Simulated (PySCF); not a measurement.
Method: B3LYP-D3(BJ)/def2-TZVP // r2SCAN-D4/def2-SVP in PySCF 2.14.0. All species are isolated molecules in the gas phase. One relaxed conformer stands for a flexible species; it need not be the lowest. B3LYP has the VWN-RPA correlation part, as in Gaussian. 

Reference species: [Cd(Cl)(OCH3)] (neutral, multiplicity 1).

```
Quantity                                                       Result
------------------------------------------------------------  -------
mean distance from the central atom to its bonded neighbours  2.123 Å
charge on the central atom (Mulliken)                          0.83 e
coordination number                                                 2
```

Changed species: [Cd(Cl)(NH2)] (Y = NH2; the reference has Y = OCH3).

Question: What does the change do to the mean distance from the central atom to its bonded neighbours, charge on the central atom (Mulliken) and coordination number?

Answer: the mean distance from the central atom to its bonded neighbours rises by 0.026 Å, to 2.149 Å; the charge on the central atom (Mulliken) drops by 0.06 e, to 0.77 e; the coordination number stays essentially unchanged.
